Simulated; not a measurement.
Ag(en)Br2 (C₂H₈AgBr₂N₂) was relaxed with PBE-D4 (def2-SVP) in these states: charge +1 singlet, neutral doublet. The geometries follow in no particular order.

In the def2 sets Ag takes a core potential; there is no spin–orbit coupling.

A:

Cartesian coordinates in Å:
```
Ag 1.385 -0.788 -0.574
N -0.276 -1.141 0.789
C -0.948 0.159 1.055
C -1.025 0.963 -0.238
N 0.339 1.106 -0.813
H -0.903 -1.819 0.327
H 0.067 -1.601 1.647
H -1.962 0.010 1.483
H -0.349 0.701 1.816
H -1.655 0.440 -0.987
H -1.492 1.954 -0.055
H 0.899 1.822 -0.322
H 0.332 1.379 -1.809
Br 3.137 -0.271 -2.147
Br 2.451 -2.913 -0.174
```

B:

```xyz
15

Ag    0.008   -1.616    0.888
N     0.402   -0.673   -1.199
C    -0.145    0.688   -1.238
C     0.136    1.414    0.084
N    -0.406    0.646    1.212
H     1.419   -0.702   -1.350
H    -0.018   -1.319   -1.878
H     0.250    1.297   -2.083
H    -1.242    0.609   -1.388
H     1.233    1.502    0.229
H    -0.264    2.452    0.027
H    -1.423    0.752    1.318
H     0.014    0.875    2.121
Br   -0.418   -2.030    3.329
Br    0.454   -3.895   -0.072
```

Q: Judge from the bond lengths which geometry belongs to which state (an estimate).

A: A is the charge +1 singlet (Ag1–N2 2.177 Å, Ag1–N5 2.177 Å, Ag1–Br14 2.411 Å); B is the neutral doublet (Ag1–N2 2.323 Å, Ag1–N5 2.323 Å, Ag1–Br14 2.513 Å).

Of two timed runs behind this (PBE-D4/def2-SVP relaxation; inputs of 15 atoms), the shorter took 11 s of wall time and the longer 18 s, on 6 threads of Intel Xeon at 2.7 GHz. Launch command: `dft run in.yaml --threads 6 --pin off --events-out ev --progress --plain --max-ram 7833MiB`. The hosts were shared, and the program was a development build.
